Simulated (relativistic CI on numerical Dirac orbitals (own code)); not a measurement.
# Electric-dipole transitions in Fl LIX

Computed by Dirac-Coulomb-Breit CI, separate exchange-only KLI orbitals for each configuration, a model potential for QED, unscaled Slater integrals (own radial code, finite nucleus).

CI space (outside the closed core [Ar] 3d10): 4s²4p⁶4d¹⁰4f¹⁰, 4s²4p⁶4d⁹4f¹¹, 4s²4p⁶4d⁸4f¹², 4s²4p⁶4d¹⁰4f⁹5s, 4s²4p⁵4d¹⁰4f¹¹, 4s²4p⁶4d¹⁰4f⁸5s², 4s²4p⁶4d¹⁰4f⁹5p, 4s²4p⁶4d¹⁰4f⁸5s5p, 4s²4p⁶4d⁹4f¹⁰5s, 4s²4p⁴4d¹⁰4f¹², 4s4p⁶4d¹⁰4f¹¹, 4s²4p⁵4d⁹4f¹², 4p⁶4d¹⁰4f¹², 4s4p⁶4d⁹4f¹², 4p⁶4d¹⁰4f¹¹5s, 4p⁶4d¹⁰4f¹¹5p, 4p⁶4d¹⁰4f¹⁰5s². Levels of other configurations are missing.

| λ vac (Å) | Lower | Upper | A (s⁻¹) | gf | Branching (%) |
| --- | --- | --- | --- | --- | --- |
| 22.229 | 4s²4p⁶4d¹⁰4f¹⁰ ⁵I8 [1] | 4s²4p⁶4d⁹4f¹¹ ⁵H°7 [148] | 9.16e+12 | 1.02e+01 | 95.6 |
| 22.240 | 4s²4p⁶4d¹⁰4f¹⁰ ⁵I7 [9] | 4s²4p⁶4d⁹4f¹¹ ³H°6 [276] | 1.17e+12 | 1.13e+00 | 18.6 |
| 22.378 | 4s²4p⁶4d¹⁰4f¹⁰ ⁵I8 [10] | 4s²4p⁶4d⁹4f¹¹ ³K°8 [280] | 1.05e+12 | 1.34e+00 | 14.9 |
| 22.403 | 4s²4p⁶4d¹⁰4f¹⁰ ³H6 [4] | 4s²4p⁶4d⁹4f¹¹ ³G°5 [164] | 4.68e+12 | 3.87e+00 | 85.1 |
| 22.412 | 4s²4p⁶4d¹⁰4f¹⁰ ⁵I7 [9] | 4s²4p⁶4d⁹4f¹¹ ⁵H°6 [260] | 3.88e+12 | 3.80e+00 | 57.6 |
| 22.417 | 4s²4p⁶4d¹⁰4f¹⁰ ³G5 [2] | 4s²4p⁶4d⁹4f¹¹ ³F°4 [151] | 2.80e+12 | 1.90e+00 | 41.1 |
| 22.432 | 4s²4p⁶4d¹⁰4f¹⁰ ⁵I8 [10] | 4s²4p⁶4d⁹4f¹¹ ³I°7 [273] | 5.78e+12 | 6.54e+00 | 75.3 |
| 22.442 | 4s²4p⁶4d¹⁰4f¹⁰ ³F4 [5] | 4s²4p⁶4d⁹4f¹¹ ³F°3 [167] | 1.81e+12 | 9.55e-01 | 36.5 |
| 22.446 | 4s²4p⁶4d¹⁰4f¹⁰ ³H6 [4] | 4s²4p⁶4d⁹4f¹¹ ³G°5 [162] | 3.14e+12 | 2.61e+00 | 86.9 |
| 22.472 | 4s²4p⁶4d¹⁰4f¹⁰ ⁵G6 [13] | 4s²4p⁶4d⁹4f¹¹ ³G°5 [289] | 7.11e+12 | 5.92e+00 | 84.3 |
| 22.478 | 4s²4p⁶4d¹⁰4f¹⁰ ³F4 [6] | 4s²4p⁶4d⁹4f¹¹ ³F°3 [167] | 1.96e+12 | 1.04e+00 | 39.6 |
| 22.572 | 4s²4p⁶4d¹⁰4f¹⁰ ⁵F5 [11] | 4s²4p⁶4d⁹4f¹¹ ³G°4 [275] | 2.82e+12 | 1.94e+00 | 64.4 |
| 22.598 | 4s²4p⁶4d¹⁰4f¹⁰ ³D2 [3] | 4s²4p⁶4d⁹4f¹¹ ¹D°2 [149] | 1.94e+12 | 7.44e-01 | 33.7 |
| 22.599 | 4s²4p⁶4d¹⁰4f¹⁰ ⁵G5 [19] | 4s²4p⁶4d⁹4f¹¹ ⁵D°4 [294] | 4.41e+12 | 3.04e+00 | 58.4 |
| 22.603 | 4s²4p⁶4d¹⁰4f¹⁰ ³L9 [14] | 4s²4p⁶4d⁹4f¹¹ ³K°8 [280] | 5.23e+12 | 6.81e+00 | 74.4 |
| 22.626 | 4s²4p⁶4d¹⁰4f¹⁰ ³L9 [14] | 4s²4p⁶4d⁹4f¹¹ ³L°9 [277] | 1.18e+12 | 1.72e+00 | 19.9 |
| 22.652 | 4s²4p⁶4d¹⁰4f¹⁰ ³H6 [25] | 4s²4p⁶4d⁹4f¹¹ ³H°5 [309] | 4.19e+12 | 3.54e+00 | 60.4 |
| 22.657 | 4s²4p⁶4d¹⁰4f¹⁰ ³F4 [5] | 4s²4p⁶4d⁹4f¹¹ ³D°3 [155] | 3.98e+12 | 2.14e+00 | 65.2 |
| 22.676 | 4s²4p⁶4d¹⁰4f¹⁰ ³K8 [29] | 4s²4p⁶4d⁹4f¹¹ ³K°7 [316] | 2.78e+12 | 3.22e+00 | 52.1 |
| 22.694 | 4s²4p⁶4d¹⁰4f¹⁰ ³F4 [6] | 4s²4p⁶4d⁹4f¹¹ ³D°3 [155] | 1.94e+12 | 1.05e+00 | 31.9 |
| 22.776 | 4s²4p⁶4d¹⁰4f¹⁰ ³G5 [2] | 4s²4p⁶4d⁹4f¹¹ ³F°4 [142] | 4.05e+12 | 2.84e+00 | 68.3 |
| 22.783 | 4s²4p⁶4d¹⁰4f¹⁰ ³I7 [18] | 4s²4p⁶4d⁹4f¹¹ ³H°6 [276] | 2.84e+12 | 2.87e+00 | 45.0 |
| 22.794 | 4s²4p⁶4d¹⁰4f¹⁰ ³I7 [30] | 4s²4p⁶4d⁹4f¹¹ ³H°6 [315] | 3.03e+12 | 3.07e+00 | 51.2 |
| 22.804 | 4s²4p⁶4d¹⁰4f¹⁰ ³M10 [20] | 4s²4p⁶4d⁹4f¹¹ ³L°9 [277] | 4.39e+12 | 6.50e+00 | 74.2 |
| 22.804 | 4s²4p⁶4d¹⁰4f¹⁰ ³G5 [2] | 4s²4p⁶4d⁹4f¹¹ ³G°5 [140] | 1.77e+12 | 1.52e+00 | 51.8 |
| 22.804 | 4s²4p⁶4d¹⁰4f¹⁰ ³F4 [6] | 4s²4p⁶4d⁹4f¹¹ ³F°4 [151] | 2.88e+12 | 2.02e+00 | 42.2 |
| 22.874 | 4s²4p⁶4d¹⁰4f¹⁰ ³G5 [2] | 4s²4p⁶4d⁹4f¹¹ ³G°5 [139] | 2.15e+12 | 1.86e+00 | 82.4 |
| 22.957 | 4s²4p⁶4d¹⁰4f¹⁰ ³D2 [3] | 4s²4p⁶4d⁹4f¹¹ ³P°1 [137] | 5.43e+12 | 1.29e+00 | 98.0 |
| 23.005 | 4s²4p⁶4d¹⁰4f¹⁰ ³I7 [18] | 4s²4p⁶4d⁹4f¹¹ ¹K°7 [256] | 1.48e+12 | 1.77e+00 | 32.8 |
| 23.030 | 4s²4p⁶4d¹⁰4f¹⁰ ³H6 [4] | 4s²4p⁶4d⁹4f¹¹ ³H°6 [143] | 4.62e+12 | 4.77e+00 | 93.7 |
| 23.072 | 4s²4p⁶4d¹⁰4f¹⁰ ³D2 [3] | 4s²4p⁶4d⁹4f¹¹ ¹D°2 [135] | 2.16e+12 | 8.61e-01 | 82.4 |
| 23.166 | 4s²4p⁶4d¹⁰4f¹⁰ ³F4 [5] | 4s²4p⁶4d⁹4f¹¹ ³G°5 [140] | 1.58e+12 | 1.39e+00 | 46.1 |
| 23.176 | 4s²4p⁶4d¹⁰4f¹⁰ ³F4 [6] | 4s²4p⁶4d⁹4f¹¹ ³F°4 [142] | 1.78e+12 | 1.29e+00 | 30.0 |
| 23.200 | 4s²4p⁶4d¹⁰4f¹⁰ ⁵I8 [1] | 4s²4p⁶4d⁹4f¹¹ ⁵I°8 [123] | 4.73e+12 | 6.49e+00 | 98.8 |
| 23.260 | 4s²4p⁶4d¹⁰4f¹⁰ ¹D2 [7] | 4s²4p⁶4d⁹4f¹¹ ¹D°2 [149] | 3.77e+12 | 1.53e+00 | 65.5 |
| 23.434 | 4s²4p⁶4d¹⁰4f¹⁰ ³M10 [20] | 4s²4p⁶4d⁹4f¹¹ ³M°10 [219] | 2.80e+12 | 4.85e+00 | 96.8 |
| 23.435 | 4s²4p⁶4d¹⁰4f¹⁰ ³F4 [5] | 4s²4p⁶4d⁹4f¹¹ ³F°4 [134] | 2.01e+12 | 1.49e+00 | 82.6 |
| 23.453 | 4s²4p⁶4d¹⁰4f¹⁰ ³K8 [29] | 4s²4p⁶4d⁹4f¹¹ ¹L°8 [251] | 2.91e+12 | 4.08e+00 | 82.1 |
| 23.498 | 4s²4p⁶4d¹⁰4f¹⁰ ⁵I7 [9] | 4s²4p⁶4d⁹4f¹¹ ³I°7 [166] | 1.28e+12 | 1.59e+00 | 70.6 |
| 23.524 | 4s²4p⁶4d¹⁰4f¹⁰ ³D2 [3] | 4s²4p⁶4d⁹4f¹¹ ³D°3 [126] | 2.85e+12 | 1.65e+00 | 88.6 |
| 23.702 | 4s²4p⁶4d¹⁰4f¹⁰ ⁵I8 [10] | 4s²4p⁶4d⁹4f¹¹ ³K°8 [165] | 1.40e+12 | 2.00e+00 | 73.3 |
| 23.786 | 4s²4p⁶4d¹⁰4f¹⁰ ³L9 [14] | 4s²4p⁶4d⁹4f¹¹ ³L°9 [175] | 1.22e+12 | 1.96e+00 | 72.5 |
| 24.046 | 4s²4p⁶4d¹⁰4f¹⁰ ³G5 [2] | 4s²4p⁶4d⁹4f¹¹ ³H°6 [115] | 1.06e+12 | 1.20e+00 | 89.7 |
| 24.146 | 4s²4p⁶4d¹⁰4f¹⁰ ⁵I8 [1] | 4s²4p⁶4d⁹4f¹¹ ⁵K°9 [109] | 5.53e+11 | 9.19e-01 | 90.0 |
| 24.195 | 4s²4p⁶4d¹⁰4f¹⁰ ³H6 [4] | 4s²4p⁶4d⁹4f¹¹ ³I°7 [116] | 7.50e+11 | 9.87e-01 | 91.6 |

Terms are leading LS components. Brackets give the number of a level in order of energy, since labels repeat. The list gives strong lines, with weight on those to low levels, without lines whose two gauges differ by over a factor of 2.5, among the lowest 400 of 9932 levels, so that lines to higher ones, which can be the strongest, are missing. Levels whose partners in the same complex of configurations lie outside the list can be far off, and so can their lines. Rates are taken at the computed energies, electric ones in the length gauge.

At this charge energies of transitions that change n are usually good to better than 1 %, and those within a shell (Δn = 0) to a few per cent.

LS names give the leading component of a level, which can be under half, so a name can repeat, a term be missing and a line seem to break the LS rules.

Time and hardware: the calculation behind this took 11 s of wall time on one thread (processor not recorded).
